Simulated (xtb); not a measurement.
xtb input (GFN2-xTB):

```bash
xtb mol.xyz --gfn 2 --sp --chrg -1 --uhf 0
```
mol.xyz:
```
4

Sn    -0.18070202    -0.06619543     0.31402801
F      1.82466234     0.14524483     0.28065493
F     -0.25944832    -1.35532571    -1.23492295
F     -0.56131392     1.57783327    -0.79033206
```

Output:

```
-----------------------------------------------------------
     |                   =====================                   |
     |                           x T B                           |
     |                   =====================                   |
     |                         S. Grimme                         |
     |          Mulliken Center for Theoretical Chemistry        |
     |                    University of Bonn                     |
      -----------------------------------------------------------

   xtb is free software: you can redistribute it and/or modify it under
   the terms of the GNU Lesser General Public License as published by
   the Free Software Foundation, either version 3 of the License, or
   (at your option) any later version.

   xtb is distributed in the hope that it will be useful,
   but WITHOUT ANY WARRANTY; without even the implied warranty of
   MERCHANTABILITY or FITNESS FOR A PARTICULAR PURPOSE.  See the
   GNU Lesser General Public License for more details.

   Cite this work as:
   * C. Bannwarth, E. Caldeweyher, S. Ehlert, A. Hansen, P. Pracht,
     J. Seibert, S. Spicher, S. Grimme, WIREs Comput. Mol. Sci., 2020, 11,
     e01493. DOI: 10.1002/wcms.1493

   for GFN2-xTB:
   * C. Bannwarth, S. Ehlert and S. Grimme., J. Chem. Theory Comput., 2019,
     15, 1652-1671. DOI: 10.1021/acs.jctc.8b01176
   for GFN1-xTB:
   * S. Grimme, C. Bannwarth, P. Shushkov, J. Chem. Theory Comput., 2017,
     13, 1989-2009. DOI: 10.1021/acs.jctc.7b00118
   for GFN0-xTB:
   * P. Pracht, E. Caldeweyher, S. Ehlert, S. Grimme, ChemRxiv, 2019, preprint.
     DOI: 10.26434/chemrxiv.8326202.v1
   for GFN-FF:
   * S. Spicher and S. Grimme, Angew. Chem. Int. Ed., 2020, 59, 15665-15673.
     DOI: 10.1002/anie.202004239

   for ALPB and GBSA implicit solvation:
   * S. Ehlert, M. Stahn, S. Spicher, S. Grimme, J. Chem. Theory Comput.,
     2021, 17, 4250-4261. DOI: 10.1021/acs.jctc.1c00471

   for ddCOSMO and CPCM-X implicit solvation:
   * M. Stahn, S. Ehlert, S. Grimme, J. Phys. Chem. A,
     2023, XX, XXXX-XXXX. DOI: 10.1021/acs.jpca.3c04382

   for DFT-D4:
   * E. Caldeweyher, C. Bannwarth and S. Grimme, J. Chem. Phys., 2017,
     147, 034112. DOI: 10.1063/1.4993215
   * E. Caldeweyher, S. Ehlert, A. Hansen, H. Neugebauer, S. Spicher,
     C. Bannwarth and S. Grimme, J. Chem. Phys., 2019, 150, 154122.
     DOI: 10.1063/1.5090222
   * E. Caldeweyher, J.-M. Mewes, S. Ehlert and S. Grimme, Phys. Chem. Chem. Phys.
     2020, 22, 8499-8512. DOI: 10.1039/D0CP00502A

   for sTDA-xTB:
   * S. Grimme and C. Bannwarth, J. Chem. Phys., 2016, 145, 054103.
     DOI: 10.1063/1.4959605

   in the mass-spec context:
   * V. Asgeirsson, C. Bauer and S. Grimme, Chem. Sci., 2017, 8, 4879.
[...]
        18                          0.1424391               3.8760
       ...                                ...                  ...
        21                          0.5264421              14.3252
      -------------------------------------------------------------
                  HL-Gap            0.2534838 Eh            6.8976 eV
             Fermi-level           -0.0754937 Eh           -2.0543 eV

 SCC (total)                   0 d,  0 h,  0 min,  0.006 sec
 SCC setup                      ...        0 min,  0.000 sec (  2.789%)
 Dispersion                     ...        0 min,  0.000 sec (  1.511%)
 classical contributions        ...        0 min,  0.000 sec (  0.727%)
 integral evaluation            ...        0 min,  0.001 sec ( 14.402%)
 iterations                     ...        0 min,  0.003 sec ( 55.852%)
 molecular gradient             ...        0 min,  0.001 sec ( 20.652%)
 printout                       ...        0 min,  0.000 sec (  3.763%)

         :::::::::::::::::::::::::::::::::::::::::::::::::::::
         ::                     SUMMARY                     ::
         :::::::::::::::::::::::::::::::::::::::::::::::::::::
         :: total energy             -16.718950957449 Eh    ::
         :: gradient norm              0.068886494387 Eh/a0 ::
         :: HOMO-LUMO gap              6.897644633534 eV    ::
         ::.................................................::
         :: SCC energy               -16.720845638022 Eh    ::
         :: -> isotropic ES            0.187034497713 Eh    ::
         :: -> anisotropic ES          0.000664564860 Eh    ::
         :: -> anisotropic XC         -0.001678426769 Eh    ::
         :: -> dispersion             -0.001997505005 Eh    ::
         :: repulsion energy           0.001894680573 Eh    ::
         :: add. restraining           0.000000000000 Eh    ::
         :: total charge              -1.000000000000 e     ::
         :::::::::::::::::::::::::::::::::::::::::::::::::::::

           -------------------------------------------------
          |                Property Printout                |
           -------------------------------------------------

    * Orbital Energies and Occupations

         #    Occupation            Energy/Eh            Energy/eV
      -------------------------------------------------------------
         1        2.0000           -0.6269515             -17.0602
         2        2.0000           -0.5281587             -14.3719
         3        2.0000           -0.5281587             -14.3719
         4        2.0000           -0.4748365             -12.9210
         5        2.0000           -0.2525227              -6.8715
         6        2.0000           -0.2525227              -6.8715
         7        2.0000           -0.2454935              -6.6802
         8        2.0000           -0.2398934              -6.5278
         9        2.0000           -0.2398934              -6.5278
        10        2.0000           -0.2334755              -6.3532
        11        2.0000           -0.2320190              -6.3136
        12        2.0000           -0.2320190              -6.3136
Note: The following floating-point exceptions are signalling: IEEE_DENORMAL
normal termination of xtb
        13        2.0000           -0.2022356              -5.5031 (HOMO)
        14                          0.0512482               1.3945 (LUMO)
        15                          0.0512482               1.3945
        16                          0.1236739               3.3653
        17                          0.1424391               3.8760
        18                          0.1424391               3.8760
        19                          0.1802364               4.9045
        20                          0.5264421              14.3252
        21                          0.5264421              14.3252
      -------------------------------------------------------------
                  HL-Gap            0.2534838 Eh            6.8976 eV
             Fermi-level           -0.0754937 Eh           -2.0543 eV

     #   Z          covCN         q      C6AA      α(0)
     1  50 Sn       2.106     0.487   430.520    44.276
     2   9 F        0.702    -0.496    14.805     4.543
     3   9 F        0.702    -0.496    14.805     4.543
     4   9 F        0.702    -0.496    14.805     4.543

 Mol. C6AA /au·bohr⁶  :        984.903554
 Mol. C8AA /au·bohr⁸  :      75831.845761
 Mol. α(0) /au        :         57.905670

Wiberg/Mayer (AO) data.
largest (>0.10) Wiberg bond orders for each atom

 ---------------------------------------------------------------------------
     #   Z sym  total        # sym  WBO       # sym  WBO       # sym  WBO
 ---------------------------------------------------------------------------
     1  50 Sn   2.620 --     3 F    0.873     4 F    0.873     2 F    0.873
     2   9 F    0.904 --     1 Sn   0.873
     3   9 F    0.904 --     1 Sn   0.873
     4   9 F    0.904 --     1 Sn   0.873
 ---------------------------------------------------------------------------

Topologies differ in total number of bonds
Writing topology from bond orders to xtbtopo.mol

molecular dipole:
                 x           y           z       tot (Debye)
 q only:       -1.107      -0.406       1.924
   full:       -1.376      -0.504       2.391       7.127
molecular quadrupole (traceless):
                xx          xy          yy          xz          yz          zz
 q only:       -0.783       0.746      -2.546      -3.537      -1.296       3.329
  q+dip:       -0.920       0.876      -2.989      -4.154      -1.522       3.909
   full:       -0.922       0.878      -2.996      -4.163      -1.525       3.917

           -------------------------------------------------
          | TOTAL ENERGY              -16.718950957449 Eh   |
          | GRADIENT NORM               0.068886494387 Eh/α |
          | HOMO-LUMO GAP               6.897644633534 eV   |
           -------------------------------------------------

------------------------------------------------------------------------
------------------------------------------------------------------------
 total:
 SCF:
```
